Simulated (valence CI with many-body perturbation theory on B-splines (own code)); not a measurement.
**E1 transitions of Bh LXXV**

Computed by relativistic CI+MBPT: five valence electrons over a frozen Dirac-Fock core [Ar] 3d10, a basis of 9 s, 9 p, 8 d, 6 f, 3 g, 1 h functions for each j, with the one-electron correlation potential Σ1 (screened to all orders), the two-electron term Σ2, the three-electron term Σ3, Breit, model QED; selected single and double excitations, second order for the rest (own B-spline code, finite nucleus).

No measured spectrum was set against this ion. As an estimate, large intervals hold to a few tenths of a per cent, small ones and those within an open d or f shell to about a per cent. Among the levels kept, up to 560 cm⁻¹ of a level comes from second order outside the variational space, and about a tenth of that is noise between levels of different J, which matters for small intervals.

Lines 201 to 238 of 238 in falling wavelength, among levels below 108.27 Ry, chosen from the strongest by gf and those to the six lowest levels. Wavelengths and rates use the calculated energies. Electric multipoles are in the length gauge, E1 and E2 with the static RPA response of the core. Weak lines are less certain than strong ones. Lines between different terms over intervals too small for the method are left out, as are lines whose strength nearly cancels. Where a level lies close to another of its J and parity, the split of strength between their lines is uncertain. The highest levels of a list are the least certain.

Levels are named by their leading jj configuration (3d3/2^4 stands for four electrons in 3d with j = 3/2), which in mixed levels can hold well under half, so a name can repeat and another be missing. Letters in brackets count levels of one name in rising energy.

```tsv
λ vac (Å)	Upper	Lower	A (s⁻¹)	log gf	Branch %
12.44	(4s^2 4p1/2 4d3/2^2) J=5/2	(4s^2 4p1/2^2 4d3/2) J=3/2	1.12e+13	0.19	99.0
12.24	(4s^2 4p1/2 4p3/2 4f5/2) J=5/2 [a]	(4s^2 4p1/2^2 4d5/2) J=5/2	6.27e+11	-1.07	26.4
12.24	(4s^2 4p1/2 4p3/2 4f5/2) J=7/2 [a]	(4s^2 4p1/2^2 4d5/2) J=5/2	1.38e+12	-0.61	40.4
12.22	(4s^2 4p1/2 4p3/2 4f5/2) J=7/2 [b]	(4s^2 4p1/2^2 4d5/2) J=5/2	1.78e+13	0.50	98.8
12.22	(4s^2 4p1/2 4p3/2 4f5/2) J=3/2 [a]	(4s^2 4p1/2^2 4d5/2) J=5/2	4.56e+11	-1.39	29.0
12.19	(4s^2 4p1/2 4p3/2 4f5/2) J=5/2 [b]	(4s^2 4p1/2^2 4d5/2) J=5/2	1.55e+13	0.32	94.4
12.18	(4s^2 4p1/2 4p3/2 4f5/2) J=3/2 [b]	(4s^2 4p1/2^2 4d5/2) J=5/2	7.50e+10	-2.18	11.0
12.10	(4s^2 4p1/2 4p3/2 4d3/2) J=5/2 [b]	(4s^2 4p1/2^2 4p3/2) J=3/2	2.81e+13	0.57	99.9
12.06	(4s^2 4p1/2 4d3/2^2) J=1/2	(4s^2 4p1/2^2 4d3/2) J=3/2	2.72e+13	0.07	99.5
12.05	(4s^2 4p1/2 4p3/2 4d3/2) J=3/2 [b]	(4s^2 4p1/2^2 4p3/2) J=3/2	4.18e+13	0.56	99.9
12.04	(4s^2 4p1/2 4p3/2 4d3/2) J=1/2 [b]	(4s^2 4p1/2^2 4p3/2) J=3/2	3.27e+13	0.15	99.8
12.04	(4s^2 4p1/2 4d3/2 4d5/2) J=3/2 [b]	(4s^2 4p1/2^2 4d5/2) J=5/2	2.91e+13	0.40	95.5
12.02	(4s^2 4p1/2 4d3/2 4d5/2) J=5/2 [b]	(4s^2 4p1/2^2 4d5/2) J=5/2	1.95e+13	0.40	89.9
11.97	(4s^2 4p1/2 4d3/2^2) J=3/2	(4s^2 4p1/2^2 4d3/2) J=3/2	5.08e+13	0.64	99.8
11.96	(4s^2 4p1/2 4p3/2 4f5/2) J=3/2 [c]	(4s^2 4p1/2^2 4d5/2) J=5/2	6.45e+12	-0.26	81.3
11.91	(4s^2 4p1/2 4d3/2 4d5/2) J=7/2 [b]	(4s^2 4p1/2^2 4d5/2) J=5/2	1.35e+13	0.36	82.0
11.72	(4s 4p1/2^2 4p3/2 4d5/2) J=5/2 [a]	(4s^2 4p1/2^2 4d3/2) J=3/2	2.00e+05	-7.61	0.0
11.60	(4s 4p1/2^2 4p3/2 4d5/2) J=3/2 [a]	(4s^2 4p1/2^2 4d3/2) J=3/2	6.90e+11	-1.25	20.9
11.42	(4s 4p1/2^2 4p3/2 4d5/2) J=1/2	(4s^2 4p1/2^2 4d3/2) J=3/2	5.08e+10	-2.70	2.5
11.38	(4s 4p1/2^2 4p3/2 4d5/2) J=3/2 [b]	(4s^2 4p1/2^2 4d3/2) J=3/2	4.34e+09	-3.47	0.0
11.34	(4s 4p1/2^2 4p3/2 4d5/2) J=5/2 [b]	(4s^2 4p1/2^2 4d3/2) J=3/2	5.71e+09	-3.18	0.1
10.90	(4s^2 4p1/2 4p3/2 4d5/2) J=3/2 [a]	(4s^2 4p1/2^2 4p3/2) J=3/2	3.07e+10	-2.66	2.5
10.90	(4s^2 4p1/2 4d3/2 4d5/2) J=5/2 [a]	(4s^2 4p1/2^2 4d3/2) J=3/2	1.91e+09	-3.69	0.1
10.87	(4s^2 4p1/2 4p3/2 4d5/2) J=5/2 [a]	(4s^2 4p1/2^2 4p3/2) J=3/2	4.28e+10	-2.34	3.7
10.85	(4s^2 4p1/2 4d3/2 4d5/2) J=3/2 [a]	(4s^2 4p1/2^2 4d3/2) J=3/2	3.61e+10	-2.59	1.7
10.82	(4s^2 4p1/2 4d3/2 4d5/2) J=1/2	(4s^2 4p1/2^2 4d3/2) J=3/2	2.07e+07	-6.14	0.0
10.73	(4s^2 4p1/2 4p3/2 4d5/2) J=5/2 [b]	(4s^2 4p1/2^2 4p3/2) J=3/2	8.19e+09	-3.07	0.2
10.68	(4s^2 4p1/2 4p3/2 4f5/2) J=5/2 [a]	(4s^2 4p1/2^2 4d3/2) J=3/2	6.68e+08	-4.16	0.0
10.66	(4s^2 4p1/2 4p3/2 4f5/2) J=3/2 [a]	(4s^2 4p1/2^2 4d3/2) J=3/2	2.40e+09	-3.79	0.2
10.66	(4s^2 4p1/2 4p3/2 4d5/2) J=3/2 [b]	(4s^2 4p1/2^2 4p3/2) J=3/2	8.04e+10	-2.26	4.1
10.64	(4s^2 4p1/2 4p3/2 4d5/2) J=1/2	(4s^2 4p1/2^2 4p3/2) J=3/2	1.04e+11	-2.45	4.4
10.64	(4s^2 4p1/2 4p3/2 4f5/2) J=5/2 [b]	(4s^2 4p1/2^2 4d3/2) J=3/2	1.15e+10	-2.93	0.1
10.63	(4s^2 4p1/2 4p3/2 4f5/2) J=3/2 [b]	(4s^2 4p1/2^2 4d3/2) J=3/2	6.55e+08	-4.35	0.1
10.52	(4s^2 4p1/2 4d3/2 4d5/2) J=3/2 [b]	(4s^2 4p1/2^2 4d3/2) J=3/2	9.31e+09	-3.21	0.0
10.50	(4s^2 4p1/2 4d3/2 4d5/2) J=5/2 [b]	(4s^2 4p1/2^2 4d3/2) J=3/2	3.18e+09	-3.50	0.0
10.49	(4s^2 4p1/2 4p3/2 4f5/2) J=1/2	(4s^2 4p1/2^2 4d3/2) J=3/2	1.93e+10	-3.20	1.5
10.46	(4s^2 4p1/2 4p3/2 4f5/2) J=3/2 [c]	(4s^2 4p1/2^2 4d3/2) J=3/2	3.14e+09	-3.69	0.0
8.444	(4s 4p1/2^2 4d3/2^2) J=3/2	(4s^2 4p1/2^2 4p3/2) J=3/2	8.81e+07	-5.42	0.0
```

Question: How does gf follow from A for the line at 10.63 Å?

Answer: gf = 1.4992 × (2J+1)_upper × A / σ², with σ = 9409959 cm⁻¹ and 2J+1 = 4: gf = 4.43e-05.

The calculation behind this took 5.8 min of wall time on one thread of AMD EPYC 7R43 (Zen 3). The host was shared with other jobs.
